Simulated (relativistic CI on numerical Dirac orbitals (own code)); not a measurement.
**Level scheme of Rf50+**

Computed by Dirac-Coulomb-Breit CI, separate exchange-only KLI orbitals for each configuration, model QED, unscaled Slater integrals (own radial code, finite nucleus).

Configurations in the expansion (outside the closed core [Ar] 3d10 4d10): 4s2 4p6 4f8, 4s2 4p6 4f7 5s, 4s2 4p5 4f9, 4s 4p6 4f9, 4p6 4f9 5s. Levels of other configurations are missing.

```
No.  Configuration  Term   J  E (cm⁻¹)   %  Next component (%)  Landé g   jj configuration (%)
 41    4s2 4p6 4f8    5L  10    412811  42               29 3O    1.052   4f5/2^4 4f7/2^4 (97)
 42    4s2 4p6 4f8    5L   9    417083  53               25 3M    1.083   4f5/2^4 4f7/2^4 (94)
 43    4s2 4p6 4f8    3F   2    418546  33               24 3D    0.990   4f5/2^5 4f7/2^3 (77)
 44    4s2 4p6 4f8    3G   4    419697  25               20 3H    1.011   4f5/2^5 4f7/2^3 (61)
 45    4s2 4p6 4f8    5L   8    420853  43               25 3K    1.097   4f5/2^4 4f7/2^4 (96)
 46    4s2 4p6 4f8    5D   3    423123  17               17 3G    1.096   4f5/2^4 4f7/2^4 (70)
 47    4s2 4p6 4f8    3F   3    429914  32               21 3G    0.996   4f5/2^5 4f7/2^3 (60)
 48    4s2 4p6 4f8    5I   4    434049  21               14 3G    0.999   4f5/2^4 4f7/2^4 (78)
 49    4s2 4p6 4f8    5H   6    434808  39               17 5I    1.109   4f5/2^4 4f7/2^4 (94)
 50    4s2 4p6 4f8    3H   5    434935  23               17 1H    1.037   4f5/2^5 4f7/2^3 (64)
 51    4s2 4p6 4f8    3O  12    438443  65               35 1Q    1.045   4f5/2^4 4f7/2^4 (99)
 52    4s2 4p6 4f8    3N  11    440717  54               46 3O    1.044  4f5/2^4 4f7/2^4 (100)
 53    4s2 4p6 4f8    5F   5    445865  16               16 5I    1.037   4f5/2^4 4f7/2^4 (86)
 54    4s2 4p6 4f8    5I   8    450434  28               25 1L    1.058   4f5/2^4 4f7/2^4 (97)
 55    4s2 4p6 4f8    5K   9    451550  43               26 3N    1.065   4f5/2^4 4f7/2^4 (98)
 56    4s2 4p6 4f8    3F   4    455000  23               18 5G    1.151   4f5/2^4 4f7/2^4 (84)
 57    4s2 4p6 4f8    5G   6    457758  22               18 3K    1.059   4f5/2^4 4f7/2^4 (96)
 58    4s2 4p6 4f8    5I   7    458524  38               23 3K    1.084   4f5/2^4 4f7/2^4 (95)
 59    4s2 4p6 4f8    5H   3    460457  32               19 3F    0.827   4f5/2^4 4f7/2^4 (92)
 60    4s2 4p6 4f8    5G   2    462868  37               19 3P    0.916   4f5/2^4 4f7/2^4 (91)
 61    4s2 4p6 4f8    3M  10    468125  71               20 3N    1.066  4f5/2^4 4f7/2^4 (100)
 62    4s2 4p6 4f8    5P   1    470100  33               32 5D    1.586   4f5/2^4 4f7/2^4 (89)
 63    4s2 4p6 4f8    5I   5    470142  25               20 3G    1.019   4f5/2^4 4f7/2^4 (94)
 64    4s2 4p6 4f8    5G   4    478791  24               20 5H    1.079   4f5/2^4 4f7/2^4 (95)
 65    4s2 4p6 4f8    5P   3    481628  25               22 5G    1.224   4f5/2^4 4f7/2^4 (88)
 66    4s2 4p6 4f8    5F   1    482149  26               24 3P    1.068   4f5/2^4 4f7/2^4 (81)
 67    4s2 4p6 4f8    5H   7    482192  34               20 3I    1.119   4f5/2^4 4f7/2^4 (97)
 68    4s2 4p6 4f8    3K   8    483785  45               33 3L    1.041   4f5/2^4 4f7/2^4 (99)
 69    4s2 4p6 4f8    3I   6    488847  20               17 3H    1.048   4f5/2^4 4f7/2^4 (93)
 70    4s2 4p6 4f8    5F   2    490116  26               23 5D    1.267   4f5/2^4 4f7/2^4 (91)
 71    4s2 4p6 4f8    3H   5    492584  24               23 5H    1.044   4f5/2^4 4f7/2^4 (89)
 72    4s2 4p6 4f8    3L   9    495113  39               30 1M    1.042   4f5/2^4 4f7/2^4 (97)
 73    4s2 4p6 4f8    3K   7    496957  31               30 3I    1.034   4f5/2^4 4f7/2^4 (97)
 74    4s2 4p6 4f8    3H   4    497408  21               17 3F    1.057   4f5/2^4 4f7/2^4 (88)
 75    4s2 4p6 4f8    3I   6    500379  29               27 1I    1.018   4f5/2^4 4f7/2^4 (94)
 76    4s2 4p6 4f8    3K   8    503457  39               17 3M    1.066   4f5/2^4 4f7/2^4 (93)
 77    4s2 4p6 4f8    5K   7    506931  25               24 3K    1.038   4f5/2^4 4f7/2^4 (93)
 78    4s2 4p6 4f8    3H   5    510948  34               20 3I    1.014   4f5/2^4 4f7/2^4 (91)
 79    4s2 4p6 4f8    3F   2    514461  59               15 3D    0.929   4f5/2^4 4f7/2^4 (96)
 80    4s2 4p6 4f8    3K   6    517086  23               23 1I    1.020   4f5/2^4 4f7/2^4 (95)
 81    4s2 4p6 4f8    3H   4    523493  35               24 1G    1.002   4f5/2^4 4f7/2^4 (94)
 82    4s2 4p6 4f8    5H   5    523569  33               16 3I    1.053   4f5/2^4 4f7/2^4 (90)
 83    4s2 4p6 4f8    5G   3    525900  23               22 3F    1.101   4f5/2^4 4f7/2^4 (87)
 84    4s2 4p6 4f8    3P   0    531574  51               30 1S            4f5/2^4 4f7/2^4 (90)
 85    4s2 4p6 4f8    3G   3    532413  36               31 3F    0.971   4f5/2^4 4f7/2^4 (89)
 86    4s2 4p6 4f8    3F   2    541849  23               22 1D    0.988   4f5/2^4 4f7/2^4 (81)
 87    4s2 4p6 4f8    3P   1    542303  44               25 3D    1.183   4f5/2^4 4f7/2^4 (87)
 88    4s2 4p6 4f8    3H   4    542515  25               23 3G    1.037   4f5/2^4 4f7/2^4 (81)
 89    4s2 4p6 4f8    3G   4    547030  24               16 3F    1.085   4f5/2^4 4f7/2^4 (82)
 90    4s2 4p6 4f8    3M   8    547212  28               23 5I    1.044   4f5/2^4 4f7/2^4 (92)
 91    4s2 4p6 4f8    3H   6    549773  30               24 5I    1.051   4f5/2^4 4f7/2^4 (92)
 92    4s2 4p6 4f8    3H   5    552879  22               20 3I    1.060   4f5/2^4 4f7/2^4 (90)
 93    4s2 4p6 4f8    3F   3    559471  21               16 3D    1.092   4f5/2^4 4f7/2^4 (82)
 94    4s2 4p6 4f8    3I   6    561649  28               19 3K    1.022   4f5/2^4 4f7/2^4 (82)
 95    4s2 4p6 4f8    5G   2    563171  30               26 3F    0.878   4f5/2^4 4f7/2^4 (90)
 96    4s2 4p6 4f8    5F   2    565264  38               29 3D    0.987   4f5/2^4 4f7/2^4 (96)
 97    4s2 4p6 4f8    3M  10    568967  37               30 1N    1.028   4f5/2^4 4f7/2^4 (84)
 98    4s2 4p6 4f8    3L   7    571752  33               23 3I    1.023   4f5/2^4 4f7/2^4 (93)
 99    4s2 4p6 4f8    5D   3    574598  34               25 7F    1.304   4f5/2^3 4f7/2^5 (64)
100    4s2 4p6 4f8    1L   8    575410  29               21 3K    1.054   4f5/2^4 4f7/2^4 (90)
101    4s2 4p6 4f8    3G   3    576463  24               19 5G    1.031   4f5/2^4 4f7/2^4 (73)
102    4s2 4p6 4f8    3M   9    578023  43               31 1M    1.024   4f5/2^4 4f7/2^4 (95)
103    4s2 4p6 4f8    5G   4    580277  23               20 3G    1.085   4f5/2^4 4f7/2^4 (91)
104    4s2 4p6 4f8    5D   2    586371  24               13 3F    1.180   4f5/2^4 4f7/2^4 (88)
105    4s2 4p6 4f8    3H   5    587843  36               32 3G    1.093   4f5/2^4 4f7/2^4 (88)
106    4s2 4p6 4f8    3P   1    589607  41               40 7F    1.356   4f5/2^3 4f7/2^5 (82)
107    4s2 4p6 4f8    3H   4    591769  26               24 5I    0.975   4f5/2^4 4f7/2^4 (89)
108    4s2 4p6 4f8    5H   3    592506  26               25 5D    0.993   4f5/2^4 4f7/2^4 (78)
109    4s2 4p6 4f8    5L   6    599566  19               18 5G    1.033   4f5/2^3 4f7/2^5 (54)
110    4s2 4p6 4f8    5D   0    599598  56               30 3P            4f5/2^4 4f7/2^4 (80)
```

Energies count from the lowest computed level. Filled j subshells are mostly left out of the jj labels.

The mean weight of the leading LS term, summed over parents, in these 70 levels is 33 %, and that of the leading jj configuration (from the same eigenvectors) 88 %, so jj coupling describes them better and the LS labels are nominal.

At this charge energies of transitions that change n are usually good to better than 1 %, and those within a shell (Δn = 0) to a few per cent.

LS names give the leading component of a level, which can be under half, so a name can repeat, a term be missing and a line seem to break the LS rules.

The calculation behind this took 2.2 s (wall time) on one thread (processor not recorded).
